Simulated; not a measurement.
Reactions of `CCC(C)CC`.

Gas-phase electronic energies from the program, PBE0-D4/def2-TZVP geometries. CCSD(T)/CBS is the MP2 limit (def2-TZVPP, def2-QZVPP) plus CCSD(T) − MP2 in def2-TZVPP, frozen cores. This one scheme is used for every species. Functionals use def2-TZVPP. def2 core potentials past Kr. For I, Sn outer-core shells are correlated without core-valence functions, which leaves a few kJ/mol of doubt a bond. Each species was taken in one conformer, which may not be the lowest.

| reaction | PBE0-D4 (kcal/mol) | CCSD/CBS(def2) (kcal/mol) |
| --- | --- | --- |
| `CCC(C)CC` + `CCC(C)O` → `CC[C@H](C)O[C@@H](C)CC` + `CC` | 3.2 | 4.1 |
| `CCC(C)CC` + `FC(F)(F)[SiH3]` → `C[SiH2]C(F)(F)F` + `CCC(C)C` | -13.3 | -12.9 |
| `CCC(C)CC` + `CCCC` → `CCCCC(C)CC` + `CC` | -0.3 | -0.1 |
| `CCC(C)CC` + `[OH][Sn]([OH])([F])[Cl]` → `C[O][Sn]([OH])([F])[Cl]` + `CCC(C)C` | 12.4 | 12.5 |
| `CCC(C)CC` + H–F → `CCC(C)F` + `CC` | 3.2 | 4.7 |
| `CCC(C)CC` + `[OH][AlH][I]` → `CC[O][AlH][I]` + `CCCC` | 9.1 | 10.1 |

(1) Give the CCSD(T)/CBS values in the same order. (An estimate is asked.)

Largest T1 diagnostic: 0.014, for `[OH][Sn]([OH])([F])[Cl]`.

## Answers

(1) The calculation gave: 3.9, -12.8, -0.4, 12.7, 5.6, 10.6 kcal/mol.

Wall times of runs on species here: CCSD(T)/def2-QZVPP single point (2 runs), 0.75 s to 4.8 min each. They ran on 2 threads (processor not recorded). Development build of the program.
